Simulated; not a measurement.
Born–Oppenheimer molecular dynamics of ClF$_{4}$GeH (7 atoms, charge 0, multiplicity 1). It starts at the highest image of a converged band, a first-order saddle point between two minima.

Computed with an electronic-structure code, RKS CAM-B3LYP/def2-SVP.

* ensemble: NVE (velocity Verlet)
* time step: 0.5 fs
* steps asked: 200
* starting velocities drawn for: 300 K
* seed: 10261

Frames 2.5 fs apart, positions in Å, forces in eV/Å.

Velocities at 70 fs (Å/ps):

```
Ge 7.54 2.32 0.83
F 1.66 -0.13 -0.60
F 4.13 -4.40 -9.88
F -2.95 -5.41 2.15
F -5.69 4.99 4.84
Cl -13.29 -2.45 0.09
H -21.99 11.91 2.66
```

```xyz
7
Properties=species:S:1:pos:R:3:forces:R:3 time_fs=70 energy_less_start_eV=-0.668 T=1333
Ge 0.021 0.013 0.000 0.10 -1.34 1.29
F 0.106 0.239 1.752 -0.07 -0.52 -1.99
F 1.636 -0.184 -0.536 -0.52 0.20 0.25
F -0.706 1.382 -0.620 -0.12 0.91 -0.42
F -0.817 -1.331 -0.713 0.68 0.79 0.82
Cl -2.913 -0.063 1.075 -0.16 -0.27 -0.24
H -2.842 0.722 2.081 0.08 0.23 0.29
7
Properties=species:S:1:pos:R:3:forces:R:3 time_fs=72.5 energy_less_start_eV=-0.657 T=1317
Ge 0.040 0.018 0.003 -0.06 -1.61 1.04
F 0.111 0.238 1.747 0.01 -0.48 -1.83
F 1.646 -0.195 -0.561 -0.57 0.24 0.32
F -0.714 1.370 -0.616 -0.12 1.06 -0.45
F -0.830 -1.317 -0.699 0.81 0.82 0.86
Cl -2.947 -0.069 1.076 -0.10 0.30 0.47
H -2.896 0.752 2.089 0.02 -0.33 -0.41
7
Properties=species:S:1:pos:R:3:forces:R:3 time_fs=75 energy_less_start_eV=-0.664 T=1327
Ge 0.058 0.022 0.006 -0.29 -1.63 0.60
F 0.115 0.236 1.737 0.09 -0.43 -1.49
F 1.653 -0.204 -0.584 -0.58 0.27 0.38
F -0.722 1.361 -0.612 -0.04 1.05 -0.41
F -0.841 -1.301 -0.683 0.88 0.76 0.85
Cl -2.980 -0.075 1.077 -0.09 0.35 0.50
H -2.947 0.766 2.075 0.01 -0.36 -0.44
7
Properties=species:S:1:pos:R:3:forces:R:3 time_fs=77.5 energy_less_start_eV=-0.680 T=1353
Ge 0.077 0.025 0.010 -0.57 -1.43 -0.02
F 0.119 0.232 1.722 0.17 -0.35 -0.96
F 1.659 -0.213 -0.606 -0.54 0.29 0.41
F -0.730 1.356 -0.610 0.12 0.89 -0.30
F -0.848 -1.282 -0.664 0.88 0.60 0.79
Cl -3.014 -0.080 1.078 -0.09 -0.22 -0.16
H -2.998 0.762 2.040 0.02 0.21 0.24
7
Properties=species:S:1:pos:R:3:forces:R:3 time_fs=80 energy_less_start_eV=-0.679 T=1350
Ge 0.095 0.026 0.014 -0.88 -1.05 -0.76
F 0.124 0.227 1.704 0.25 -0.26 -0.27
F 1.663 -0.222 -0.627 -0.46 0.31 0.43
F -0.738 1.353 -0.609 0.34 0.66 -0.16
F -0.853 -1.262 -0.643 0.81 0.34 0.68
Cl -3.047 -0.086 1.080 -0.07 -0.46 -0.43
H -3.048 0.768 2.016 0.01 0.46 0.51
7
Properties=species:S:1:pos:R:3:forces:R:3 time_fs=82.5 energy_less_start_eV=-0.667 T=1332
Ge 0.113 0.027 0.018 -1.16 -0.56 -1.54
F 0.130 0.221 1.685 0.32 -0.15 0.53
F 1.666 -0.229 -0.646 -0.34 0.31 0.42
F -0.744 1.353 -0.609 0.59 0.40 -0.01
F -0.856 -1.240 -0.619 0.65 0.00 0.53
Cl -3.082 -0.092 1.081 -0.06 0.12 0.20
H -3.098 0.798 2.018 0.00 -0.11 -0.12
7
Properties=species:S:1:pos:R:3:forces:R:3 time_fs=85 energy_less_start_eV=-0.618 T=1256
Ge 0.129 0.027 0.020 -1.36 -0.01 -2.23
F 0.137 0.214 1.668 0.38 -0.05 1.32
F 1.667 -0.235 -0.664 -0.19 0.30 0.39
F -0.749 1.354 -0.608 0.81 0.17 0.12
F -0.856 -1.218 -0.594 0.42 -0.42 0.33
Cl -3.115 -0.098 1.082 -0.07 0.50 0.58
H -3.147 0.822 2.014 0.01 -0.49 -0.50
7
Properties=species:S:1:pos:R:3:forces:R:3 time_fs=87.5 energy_less_start_eV=-0.572 T=1185
Ge 0.144 0.027 0.020 -1.46 0.53 -2.66
F 0.145 0.207 1.655 0.43 0.03 1.93
F 1.668 -0.240 -0.681 -0.02 0.28 0.33
F -0.751 1.355 -0.607 0.98 0.00 0.21
F -0.855 -1.198 -0.568 0.12 -0.87 0.11
Cl -3.150 -0.103 1.084 -0.05 0.11 0.17
H -3.195 0.821 1.984 0.00 -0.09 -0.09
7
Properties=species:S:1:pos:R:3:forces:R:3 time_fs=90 energy_less_start_eV=-0.518 T=1101
Ge 0.158 0.027 0.018 -1.48 1.03 -2.71
F 0.154 0.201 1.648 0.47 0.08 2.20
F 1.669 -0.244 -0.697 0.15 0.26 0.27
F -0.750 1.356 -0.606 1.10 -0.09 0.26
F -0.854 -1.180 -0.541 -0.19 -1.31 -0.10
Cl -3.184 -0.108 1.086 0.00 -0.49 -0.40
H -3.244 0.816 1.950 -0.04 0.52 0.47
7
Properties=species:S:1:pos:R:3:forces:R:3 time_fs=92.5 energy_less_start_eV=-0.500 T=1073
Ge 0.171 0.029 0.013 -1.45 1.41 -2.32
F 0.165 0.195 1.648 0.51 0.09 2.06
F 1.671 -0.248 -0.712 0.30 0.24 0.20
F -0.745 1.357 -0.604 1.15 -0.10 0.27
F -0.853 -1.167 -0.515 -0.46 -1.67 -0.27
Cl -3.218 -0.114 1.088 -0.01 -0.18 -0.11
H -3.295 0.837 1.938 -0.03 0.21 0.18
7
Properties=species:S:1:pos:R:3:forces:R:3 time_fs=95 energy_less_start_eV=-0.499 T=1072
Ge 0.183 0.031 0.007 -1.42 1.58 -1.60
F 0.177 0.189 1.654 0.54 0.07 1.55
F 1.673 -0.251 -0.726 0.41 0.22 0.14
F -0.737 1.358 -0.601 1.13 -0.03 0.23
F -0.854 -1.159 -0.490 -0.62 -1.87 -0.37
Cl -3.252 -0.120 1.089 -0.07 0.47 0.45
H -3.348 0.869 1.937 0.04 -0.44 -0.39
7
Properties=species:S:1:pos:R:3:forces:R:3 time_fs=97.5 energy_less_start_eV=-0.523 T=1109
Ge 0.193 0.035 0.000 -1.41 1.47 -0.73
F 0.191 0.183 1.665 0.56 0.03 0.83
F 1.677 -0.253 -0.740 0.46 0.21 0.09
F -0.726 1.359 -0.597 1.03 0.11 0.14
F -0.856 -1.157 -0.466 -0.62 -1.85 -0.38
Cl -3.287 -0.126 1.092 -0.06 0.41 0.37
H -3.399 0.877 1.915 0.04 -0.39 -0.32
```

Of the whole run (100 fs, mean temperature of the second half 1277 K): The conserved energy stayed within 0.029 meV per atom of its start (net change 0.00043 meV per atom), so the integration is sound. The kinetic energy rose, since the run started high on the potential surface and went downhill. It ends in pieces (ClH + F4Ge), so much of that is their flight and rotation, not heat. A run of 0.1 ps of so small a system gives no equilibrium averages. The orbitals stay closed-shell, which can raise the energy where a bond breaks towards radicals; this wasn't checked here.

Run time: 7.3 min on 4 threads of Arm Neoverse V1, on a shared host, peak memory 0.34 GiB.
